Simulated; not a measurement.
The numbers below are computed, except where a source is named.
Ionisation of neutral mendelevium, [Rn] 5f13 7s2, to Md+, [Rn] 5f13 7s1, under several functionals. Scalar-relativistic Kohn-Sham, spin-polarised, spherical densities, finite nucleus; open shells are filled with parallel spins first (spin-orbit coupling, left out, can overturn this in heavy ions); a radial shooting solver on a logarithmic mesh with Libxc functionals.

functional                                        E(Md) (hartree)  Exc (hartree)  IE (eV)  -e(HOMO) (eV)  <r> HOMO (bohr)  IE error (eV)
PBE                                                   -35608.4165      -560.9111    6.580          4.055            3.824         0.000
PBEsol                                                -35600.2320      -552.8130    6.555          4.085            3.802         -0.025
LDA (Slater exchange, Perdew-Zunger correlation)      -35591.4395      -544.1241    6.875          4.274            3.767         +0.295
exchange-only r2SCAN                                  -35606.1508      -554.3586    5.518          3.512            4.004         -1.062
revPBE                                                -35609.0778      -561.5890    6.465          3.981            3.844         -0.115
PW91                                                  -35611.0206      -563.4886    6.619          4.101            3.814         +0.039
exchange-only PBE                                     -35601.9415      -554.3478    5.987          3.472            3.929         -0.593
TASK exchange with Perdew-Wang LDA correlation        -35610.4769      -556.7345    5.700          4.257            3.945         -0.880
exchange-only LDA                                     -35580.4706      -533.0509    5.767          3.395            3.878         -0.813
SOGGA                                                 -35599.4246      -552.0014    6.426          3.979            3.817         -0.154

NIST Atomic Spectra Database: 6.6 eV (semi-empirical). Closest: PBE. The Delta-SCF values span 1.36 eV, the total energies 30.55 hartree. The highest occupied level is 7s. Open shells are spherical and high-spin; term and fine-structure splittings are not resolved. Spin-orbit splitting is averaged out at the scalar-relativistic level.

Cost: 20 timed runs behind this needed 0.4 to 0.5 s of wall time each (median 0.47 s), on one thread (processor not recorded).
